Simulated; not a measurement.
A set of 12 reactions (ligand exchange), with CCSD(T)/CBS values in kJ/mol:

```tsv
reaction	ΔE
`C[SiH](Cl)Cl` + `N[SiH](O)O` → `O[SiH](O)N[SiH](Cl)Cl` + CH₄	-70.5
`[SiH3]C[O][SnH3]` + `BN` → `BN[SiH3]` + `C[O][SnH3]`	-51.8
`C/C=C(\F)[SiH3]` + `CO[SiH](O)O` → `CO[SiH](O)O[SiH3]` + `C/C=C\F`	-106.5
`[F][In]([Cl])[GeH3]` + `C[SiH2]O` → `C[SiH2][O][GeH3]` + `[F][InH][Cl]`	31.4
`O[SiH](O)[Si](F)(Cl)Cl` + `O[Si](O)(F)F` → `O[SiH](O)O[Si](O)(F)F` + `F[SiH](Cl)Cl`	-165.0
`O[SiH2]/C=[CH]\[GeH2][OH]` + `N[SiH2][SiH3]` → `O[SiH2]N[SiH2][SiH3]` + `C=[CH][GeH2][OH]`	-75.5
`C[BH][GeH2][SiH3]` + H₂S → `CBS` + `[SiH3][GeH3]`	-96.9
`BC(F)CC` + `CN[SiH3]` → `BN(C)[SiH3]` + `CCCF`	-159.5
`[CH3][Al]([F])[CH2]F` + `N[SiH3]` → `[CH3][Al]([F])[NH][SiH3]` + `CF`	-131.7
`CBN[SiH2]C` + `S[SiH2]Cl` → `C[SiH2]S[SiH2]Cl` + `CBN`	-22.4
`[OH][Al]([SH])[Cl]` + CH₃NH₂ → `C[NH][Al]([OH])[SH]` + HCl	77.0
`BSCB[SiH3]` + HCl → `[SiH3]BCl` + `BSC`	-92.1
```

Computed with an electronic-structure code on PBE0-D4/def2-TZVP structures; ΔE is electronic, products minus reactants. CCSD(T)/CBS adds triple-zeta CCSD(T) − MP2 to the extrapolated MP2 energy (def2 sets, frozen cores). This one scheme is used for every species. Double bonds are as drawn, so ΔE can hold a change between cis and trans. DFT in def2-TZVPP. B3LYP here is the variant with VWN-RPA as its local correlation; programs differ in this. Elements past krypton have def2 core potentials. For Ge, In, Sn outer-core shells are correlated without core-valence functions, which leaves a few kJ/mol of doubt a bond. Scalar relativity is left out up to krypton. Each species was taken in one conformer, which may not be the lowest.

Question: Give the mean, mean absolute and largest difference (level minus CCSD(T)/CBS, kJ/mol) for: PBE-D4, r2SCAN-D4, B3LYP-D4, ωB97M-V, B2PLYP, PBE, r2SCAN, PBE0, B3LYP, MP2/def2-TZVPP, CCSD(T)/def2-TZVPP, HF/def2-QZVPP, MP2/def2-QZVPP, CCSD/CBS(def2). (An estimate is asked.)

Answer: Computed: 
```
             level  mean  mean absolute  largest
            PBE-D4   7.2            9.4     30.9
         r2SCAN-D4   0.8            3.3     -6.9
          B3LYP-D4   0.6            2.7      7.1
           ωB97M-V   0.5            2.4      6.7
            B2PLYP  -1.1            2.6     -7.6
               PBE   7.9           11.3     30.0
            r2SCAN   1.0            3.8     -7.9
              PBE0   4.7            7.7     17.9
             B3LYP   1.7            4.6     -9.6
    MP2/def2-TZVPP  -3.5            3.5     -6.4
CCSD(T)/def2-TZVPP  -1.7            2.3     -8.2
     HF/def2-QZVPP  -7.8           13.1    -25.7
    MP2/def2-QZVPP  -2.8            2.9     -5.9
    CCSD/CBS(def2)  -0.2            1.5     -3.9
```

The largest T1 diagnostic in the set is 0.015, for `[F][InH][Cl]` (customary mark 0.02).

CCSD(T)/CBS is a level of theory with its own doubt, and the functionals carry their triple-zeta basis error, so these figures describe this set and don't rank the functionals.

Wall-clock times of runs on species here (2 to 15 atoms): PBE-D4/def2-TZVPP single point (47 runs), 0.2 to 6 s each on 2 to 4 threads, plus one NVIDIA H100 GPU for 6 of the runs; B3LYP-D4/def2-TZVPP single point (47 runs), 0.25 to 11 s each on 2 to 4 threads, plus one NVIDIA H100 GPU for 6 of the runs; B97M-V/def2-TZVPP single point (32 runs), 0.55 to 33 s each on 2 to 4 threads; CCSD(T)/def2-QZVPP single point (10 runs), 0.95 to 49 s each on 2 to 4 threads, plus one NVIDIA H100 GPU for 4 of the runs; PBE0-D4/def2-TZVP relaxation (47 runs), 0.6 s to 2.2 min each on 2 to 4 threads, plus one NVIDIA H100 GPU for 6 of the runs; PBE0-D4/def2-TZVP vibrational analysis (31 runs), 1.5 s to 10 min each on 2 to 4 threads. They ran on various AMD EPYC, Arm Neoverse and Intel Xeon processors (where recorded). Some hosts and some GPUs were shared, and the program was a development build.
